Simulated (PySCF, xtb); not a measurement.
Ga(H)2(OH)(PH3) (GaH6OP), SMILES P.[OH][GaH2] (of its parts, which are bonded in the computed structure), neutral, multiplicity 1.

GFN2-xTB (xtb 6.7.1) at its own geometry gives an orbital gap of 4.49 eV and a dipole moment of 3.37 D.

The structure is a stationary point at B3LYP-D3(BJ)/def2-SVP. The structure was generated by enumeration; whether it is a known compound was not checked.

Problem. What does CAM-B3LYP/def2-TZVPD in PySCF give? (An estimate is asked for; the answer gives what the named calculation found.)

Solution. gap 9.54 eV (levels -9.19 and 0.35 eV), dipole 3.42 D.
